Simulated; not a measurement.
Species: neutral antimony. Configuration: [Kr] 4d10 5s1.5 5p3 5d0.5 (fractional occupations, a model configuration). Calculated with a radial shooting solver on a logarithmic mesh with Libxc functionals: Dirac Kohn-Sham, PBEsol, spin-unpolarised, spherical densities, finite nucleus; open shells are shared between the two j in proportion to 2j + 1; Fermi nuclear charge, rms radius 4.6802 fm.

X-ray form factor f0, the Fourier transform of the density (f0(0) = 51):

| sin(theta)/lambda (1/angstrom) | f0 (electrons) |
|---|---|
| 0.05 | 49.543 |
| 0.1 | 47.070 |
| 0.15 | 44.009 |
| 0.2 | 40.954 |
| 0.25 | 38.103 |
| 0.3 | 35.464 |
| 0.4 | 30.746 |
| 0.5 | 26.796 |
| 0.6 | 23.663 |
| 0.8 | 19.428 |
| 1 | 16.682 |
| 1.25 | 13.869 |
| 1.5 | 11.333 |
| 2 | 7.651 |

Run time: the run behind this took 0.24 s on one thread of Intel Xeon Platinum 8488C. The host was shared with other jobs, which can slow a run.
